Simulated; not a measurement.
`F[Si](F)(F)BCl` + `C=C(Cl)Br` → `F[Si](F)(F)B(Cl)Cl` + `C=CBr`  (formal exchange of groups at a B–H bond)

Program: an electronic-structure code. Geometries: PBE0-D4/def2-TZVP. ΔE: electronic, gas phase. CBS: MP2 limit from def2 TZ/QZ plus the TZ coupled-cluster correction, frozen cores. DFT in def2-TZVPP. For Br outer-core shells are correlated without core-valence functions, which leaves a few kJ/mol of doubt a bond. Scalar relativity is left out up to krypton. Each species was taken in one conformer, which may not be the lowest.

```csv
level,ΔE (kJ/mol)
r2SCAN0-D4,-163.5
r2SCAN,-161.5
CCSD/def2-SVP,-172.3
CCSD/CBS(def2),-158.7
```

Q: What does CCSD(T)/CBS give? (Estimate.)

A: Computed: -158.1 kJ/mol. The listed levels differ from it by -5.4, -3.4, -14.2, -0.6 kJ/mol.

Largest T1 diagnostic among the species: 0.013.

From PBE to PBE0 (25 % exact exchange), in def2-TZVPP and without D4, ΔE moves by −3.1 kJ/mol. At CCSD(T), def2-SVP lies −13.6 kJ/mol from the extrapolated value and def2-TZVPP −1.3 kJ/mol. Leaving LDA and LC-ωPBE aside and taking each functional with its dispersion term where it has one, the values, not all of them listed here, spread over 8.8 kJ/mol, from B97M-V to revPBE-D4.

CCSD(T)/CBS has its own doubt, a few kJ/mol and more with outer-core shells, so smaller differences from it don't rank the levels.

Wall-clock times of runs on species here (6 to 7 atoms): revPBE-D4/def2-TZVPP single point (4 runs), 0.75 to 2.9 s each; CCSD(T)/def2-TZVPP single point (4 runs), 15 s to 4.1 min each. They ran on 2 to 4 threads of Arm Neoverse N1 or Arm Neoverse V2 (where recorded). Some hosts were shared with other jobs. The program was a development build.
